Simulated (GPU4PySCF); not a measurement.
Si(Ph)(OMe)3 (C9H14O3Si), SMILES CO[Si](OC)(OC)c1ccccc1.

Coordinates come from a ωB97X-D3(BJ)/def2-TZVP optimisation. The isomer is the one that the SMILES or the coordinates give; other isomers of the formula were not compared. Other conformers were not sampled.

All values below come from ωB97X-D3(BJ)/def2-TZVP (GPU4PySCF).

Frequencies are harmonic and unscaled.

Computed vibrational spectrum:
| mode | ν (cm⁻¹) | IR (km/mol) | Raman (Å⁴/amu) | depolarisation | moving atoms (share of kinetic energy) |
|---|---|---|---|---|---|
| 1 | 17 | 0.0 | 6.0 | 0.75 | C 73 %, H 20 % |
| 2 | 48 | 0.0 | 1.9 | 0.75 | C 55 %, H 38 % |
| 3 | 55 | 0.0 | 0.9 | 0.75 | H 84 %, C 13 % |
| 4 | 66 | 0.6 | 0.4 | 0.75 | C 58 %, H 35 % |
| 5 | 70 | 1.3 | 0.1 | 0.45 | H 68 %, C 29 % |
| 6 | 75 | 0.3 | 0.1 | 0.74 | H 86 %, C 11 % |
| 7 | 78 | 1.6 | 0.1 | 0.74 | H 64 %, C 31 % |
| 8 | 89 | 0.1 | 0.3 | 0.63 | C 62 %, H 23 %, O 14 % |
| 9 | 117 | 2.8 | 1.6 | 0.75 | O 63 %, C 22 %, H 16 % |
| 10 | 131 | 2.1 | 0.5 | 0.32 | C 61 %, H 26 % |
| 11 | 177 | 16.3 | 0.2 | 0.75 | O 45 %, C 35 %, H 18 % |
| 12 | 186 | 8.9 | 1.8 | 0.75 | C 65 %, H 20 %, O 14 % |
| 13 | 267 | 2.3 | 0.2 | 0.75 | O 71 %, C 18 %, H 11 % |
| 14 | 277 | 1.2 | 2.9 | 0.18 | C 59 %, O 27 %, H 11 % |
| 15 | 299 | 9.2 | 1.0 | 0.65 | C 43 %, O 42 %, H 13 % |
| 16 | 355 | 8.8 | 1.2 | 0.34 | C 40 %, O 37 %, Si 15 %, H 8 % |
| 17 | 396 | 9.8 | 0.2 | 0.75 | O 54 %, C 19 %, Si 16 %, H 11 % |
| 18 | 407 | 0.0 | 0.0 | – | C 70 %, H 29 % |
| 19 | 495 | 88.6 | 2.0 | 0.03 | O 41 %, Si 37 %, C 16 % |
| 20 | 503 | 25.8 | 0.1 | 0.75 | C 62 %, H 18 %, O 15 % |
| 21 | 637 | 0.2 | 4.4 | 0.75 | C 92 %, H 8 % |
| 22 | 683 | 13.3 | 13.8 | 0.01 | C 61 %, O 29 %, H 8 % |
| 23 | 724 | 39.1 | 0.0 | – | H 51 %, C 49 % |
| 24 | 771 | 32.9 | 0.0 | – | H 53 %, C 46 % |
| 25 | 779 | 125.5 | 2.6 | 0.53 | C 39 %, Si 35 %, O 19 % |
| 26 | 856 | 81.2 | 0.2 | 0.75 | Si 49 %, O 24 %, C 19 % |
| 27 | 860 | 154.3 | 3.9 | 0.73 | Si 49 %, O 30 %, C 13 % |
| 28 | 893 | 0.1 | 0.0 | – | H 79 %, C 21 % |
| 29 | 966 | 0.0 | 0.1 | 0.75 | H 72 %, C 28 % |
| 30 | 1013 | 0.0 | 0.0 | – | H 73 %, C 27 % |
| 31 | 1022 | 0.0 | 0.0 | – | H 75 %, C 25 % |
| 32 | 1032 | 0.3 | 29.7 | 0.06 | C 92 %, H 8 % |
| 33 | 1068 | 0.5 | 19.4 | 0.05 | C 64 %, H 36 % |
| 34 | 1111 | 1.1 | 0.1 | 0.44 | H 59 %, C 41 % |
| 35 | 1135 | 449.8 | 2.3 | 0.75 | O 45 %, C 35 %, H 16 % |
| 36 | 1141 | 275.4 | 4.3 | 0.42 | O 47 %, C 35 %, H 15 % |
| 37 | 1159 | 2.0 | 6.5 | 0.03 | O 40 %, C 36 %, H 24 % |
| 38 | 1171 | 90.1 | 10.6 | 0.10 | C 67 %, H 27 % |
| 39 | 1181 | 2.8 | 3.6 | 0.69 | H 81 %, C 19 % |
| 40 | 1192 | 1.0 | 0.3 | 0.75 | H 78 %, C 18 % |
| 41 | 1193 | 0.3 | 6.7 | 0.75 | H 77 %, C 18 % |
| 42 | 1195 | 1.1 | 0.6 | 0.52 | H 77 %, C 18 % |
| 43 | 1218 | 50.3 | 3.1 | 0.63 | H 78 %, C 15 % |
| 44 | 1221 | 37.6 | 4.0 | 0.66 | H 71 %, C 17 %, O 12 % |
| 45 | 1222 | 141.1 | 1.1 | 0.75 | H 61 %, C 19 %, O 18 % |
| 46 | 1229 | 20.3 | 3.3 | 0.75 | H 53 %, O 25 %, C 21 % |
| 47 | 1298 | 0.5 | 0.1 | 0.63 | C 83 %, H 17 % |
| 48 | 1365 | 2.3 | 0.7 | 0.69 | H 72 %, C 28 % |
| 49 | 1483 | 14.4 | 0.9 | 0.68 | C 57 %, H 43 % |
| 50 | 1494 | 0.4 | 2.4 | 0.50 | H 87 %, C 11 % |
| 51 | 1494 | 0.0 | 0.8 | 0.73 | H 88 %, C 10 % |
| 52 | 1496 | 0.0 | 4.8 | 0.72 | H 88 %, C 11 % |
| 53 | 1508 | 8.2 | 8.5 | 0.75 | H 96 % |
| 54 | 1509 | 10.5 | 1.0 | 0.73 | H 96 % |
| 55 | 1510 | 0.3 | 17.0 | 0.75 | H 96 % |
| 56 | 1511 | 6.5 | 2.6 | 0.56 | H 96 % |
| 57 | 1512 | 3.4 | 13.9 | 0.75 | H 96 % |
| 58 | 1516 | 1.8 | 9.5 | 0.74 | H 95 % |
| 59 | 1544 | 0.5 | 0.3 | 0.16 | C 59 %, H 41 % |
| 60 | 1656 | 0.2 | 6.0 | 0.75 | C 89 %, H 11 % |
| 61 | 1683 | 7.2 | 24.7 | 0.65 | C 90 %, H 10 % |
| 62 | 3035 | 89.8 | 6.0 | 0.44 | H 97 % |
| 63 | 3037 | 8.5 | 222.0 | 0.00 | H 97 % |
| 64 | 3042 | 66.3 | 140.3 | 0.00 | H 97 % |
| 65 | 3098 | 3.1 | 24.4 | 0.75 | H 90 %, C 10 % |
| 66 | 3098 | 66.1 | 47.5 | 0.73 | H 90 %, C 10 % |
| 67 | 3106 | 34.3 | 50.9 | 0.75 | H 90 %, C 10 % |
| 68 | 3138 | 27.2 | 102.6 | 0.69 | H 91 %, C 9 % |
| 69 | 3138 | 52.3 | 92.2 | 0.48 | H 91 %, C 9 % |
| 70 | 3139 | 16.6 | 76.6 | 0.42 | H 91 %, C 9 % |
| 71 | 3180 | 3.1 | 35.1 | 0.48 | H 92 %, C 8 % |
| 72 | 3191 | 0.3 | 69.8 | 0.71 | H 92 % |
| 73 | 3202 | 8.5 | 87.0 | 0.72 | H 92 %, C 8 % |
| 74 | 3212 | 20.5 | 23.7 | 0.49 | H 91 %, C 9 % |
| 75 | 3220 | 15.6 | 298.7 | 0.11 | H 91 %, C 9 % |
